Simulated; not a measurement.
calcium atom (Ca), singlet.

Here is a job for the program.
Input:
```yaml
crystal:
  periodic: [false, false, false]
  atoms:
    - {symbol: Ca, position_ang: [0.00000000, 0.00000000, 0.00000000]}
basis:
  gaussian:
    orbitals: pcseg-1.json
hamiltonian:
  xc: pbe
```
The basis file holds pcseg-1 in the JSON format of the Basis Set Exchange.

Q: Estimate the number of basis functions that PBE/pcseg-1 returns for this input.

A: 24

Q: What is the computed total energy (PBE/pcseg-1)?

A: -677.2546 Eh
